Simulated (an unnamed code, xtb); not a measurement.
One start, two levels: Ge(CH3)3(OH), start shape: square planar, trans C/C, C/O.

```xyz
15

Ge    -0.0350     0.1966    -0.2561
O     -0.1329     1.5616    -1.5090
H      0.1171     2.4391    -1.1797
C     -1.8915     0.5334     0.2560
H     -2.5546    -0.0769    -0.3572
H     -2.0314     0.2780     1.3063
H     -2.1253     1.5872     0.1046
C      0.0682    -1.2417     1.0641
H     -0.2301    -2.1825     0.6014
H      1.0911    -1.3262     1.4310
H     -0.5988    -1.0196     1.8971
C      1.8216    -0.1402    -0.7682
H      2.4847     0.4701    -0.1550
H      2.0553    -1.1941    -0.6168
H      1.9614     0.1152    -1.8185
```
Charge 0, spin multiplicity 1.

With GFN2-xTB in xtb 6.7.1 the first stationary point (minimum) lies 2.88 eV below the start; the intended bonds are there, in a shape that is tetrahedral; point group Cs.

Problem. What does PBE0/def2-TZVP, restricted as run in the unnamed code give from the same start?

Solution. The same connectivity: the first stationary point (minimum) lies 3.62 eV below the start; the intended bonds are there, in a shape that is tetrahedral; point group Cs.
Bond lengths (Å): Ge1–O2 1.797, Ge1–C4 1.955, Ge1–C8 1.955, Ge1–C12 1.944, O2–H3 0.959, C4–H5 1.092, C4–H6 1.092, C4–H7 1.091, C8–H9 1.092, C8–H10 1.091, C8–H11 1.092, C12–H13 1.091, C12–H14 1.092, C12–H15 1.091; angles (°): O2–Ge1–C4 108.8, O2–Ge1–C8 108.8, O2–Ge1–C12 103.1, C4–Ge1–C8 110.9, C4–Ge1–C12 112.5, C8–Ge1–C12 112.4, Ge1–O2–H3 112.9, Ge1–C4–H5 110.7, Ge1–C4–H6 110.8, Ge1–C4–H7 110.1, H5–C4–H6 108.1, H5–C4–H7 108.6, H6–C4–H7 108.5, Ge1–C8–H9 110.7 (the first ones only).  Bonds are judged by distance (1.2 times the sum of covalent radii, 1.32 for bridging hydrogen, 1.5 where pieces are held stiffly; atoms across a flat four-ring of two O, N, S or halogen bridges, and doubly bridged s-block atoms, are not joined).
